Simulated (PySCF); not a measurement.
Here is a job for PySCF.
```python
from pyscf import gto, scf, dft

mol = gto.M(
    atom='''
Si   -0.02306863   -0.00441753    1.20707901
Br    0.95296278   -1.45162520   -0.22860751
Br   -0.94373533    1.45339221   -0.25422409
''',
    basis='aug-cc-pvdz',
    charge=1,
    spin=1,
    verbose=4,
)

mf = dft.UKS(mol)
mf.xc = 'pbe'
mf = mf.density_fit(auxbasis='def2-universal-jkfit')
mf.kernel()
```

Q: What does this run give for the <S^2>, number of basis functions, total energy, nuclear repulsion energy?

A: 
* **<S^2>**: 0.754
* **number of basis functions**: 99
* **total energy**: -5436.5513 Eh
* **nuclear repulsion energy**: 416.2934 Eh

These values belong to the state on which the SCF converged, which isn't shown to be the lowest.

Q: Roughly what does it cost on one core?

A: very roughly 13 core-seconds.
